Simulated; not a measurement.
Trial structure: C2H7F2Si2 (charge +1), drawn as [CH2+][Si@@H]([SiH3])C(F)F.

```xyz
13

C     -1.2842    -1.1737     0.2207
F     -2.5138    -1.0993    -0.4047
F     -0.7794    -2.4532     0.0915
Si    -0.1086     0.0431    -0.5690
C     -0.7859     1.7483    -0.4058
Si     1.8744    -0.0692     0.4518
H     -1.4012    -0.9293     1.2965
H      0.0540    -0.2850    -1.9929
H     -1.7481     1.9919    -0.8420
H     -0.2249     2.5073     0.1280
H      2.4132    -1.4309     0.3208
H      1.7061     0.2591     1.8750
H      2.7983     0.8910    -0.1698
```
Charge +1, spin multiplicity 1.

Does this structure survive relaxation with B3LYP (VWN5)-D3(BJ)/def2-TZVP, restricted, and what comes out?

After 36 energy evaluations the energy has fallen by 71.5 kcal/mol and it rearranges. Against the intended bonding: Newly counted as bonds: Si4–H11 (3.05 → 1.68 Å), C5–Si6 (3.33 → 1.86 Å). The end point (C1): minimum.

Final geometry:
```xyz
13

C     -1.3899    -1.4353     0.3111
F     -2.6470    -1.2175    -0.1768
F     -1.0402    -2.7248     0.0807
Si    -0.2480    -0.2863    -0.7224
C     -0.0278     1.4859    -0.2023
Si     1.6238     0.9129     0.4429
H     -1.3974    -1.2551     1.3899
H     -0.0099    -0.6623    -2.1205
H      0.0164     2.2007    -1.0219
H     -0.7190     1.8279     0.5667
H      1.2581    -0.6537    -0.0646
H      1.7562     0.6551     1.8808
H      2.8246     1.1528    -0.3637
```

Another start of this set ends 108.2 kcal/mol lower at this level (F[Si@@H]1CC[SiH2][F+]1; C1). Bonds are judged by distance (1.2 times the sum of covalent radii, 1.32 for bridging hydrogen, 1.5 where pieces are held stiffly; atoms across a flat four-ring of two O, N, S or halogen bridges, and doubly bridged s-block atoms, are not joined).
